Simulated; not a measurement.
A geometry optimisation was started from the structure below. Se2H2, start arrangement: both ligands on one centre, atom Se1.

```xyz
4

Se     0.0000     0.0000    -0.2225
Se     0.0000     0.0000     2.1775
H      1.3077     0.0000    -0.9775
H     -1.3077     0.0000    -0.9775
```
Charge 0, spin multiplicity 1.

Where does a relaxation with PBE/def2-TZVP, restricted as run take it?

After 5 energy evaluations the energy has fallen by 6.04 kcal/mol and the network of the start is kept, and the end is planar, 3 bonds (1 Se with 1 neighbour, 1 Se with 3 neighbours). The end point (C2v): first-order saddle, 930i cm⁻¹. The lowest imaginary mode moves mainly H4, H3. The symmetry of the start probably held the run here.
Displaced along the imaginary mode, the structure relaxes by a further 29.4 kcal/mol and now the bonds are those of the previous point: three-dimensional, 3 bonds (1 Se with 1 neighbour, 1 Se with 3 neighbours) (now against before: H–Se 1.52 against 1.48 Å; sorted bond angles differing by up to 22°). The end point (Cs): minimum.

Final geometry:
```xyz
4

Se     0.0000    -0.4862    -0.1900
Se     0.0000     0.1638     1.9836
H      1.0452     0.3586    -0.8968
H     -1.0452     0.3586    -0.8968
```

Another start of this set ends 25.3 kcal/mol lower at this level ([SeH][SeH]; C2). Bonds are judged by distance (1.2 times the sum of covalent radii, 1.32 for bridging hydrogen, 1.5 where pieces are held stiffly; atoms across a flat four-ring of two O, N, S or halogen bridges, and doubly bridged s-block atoms, are not joined).
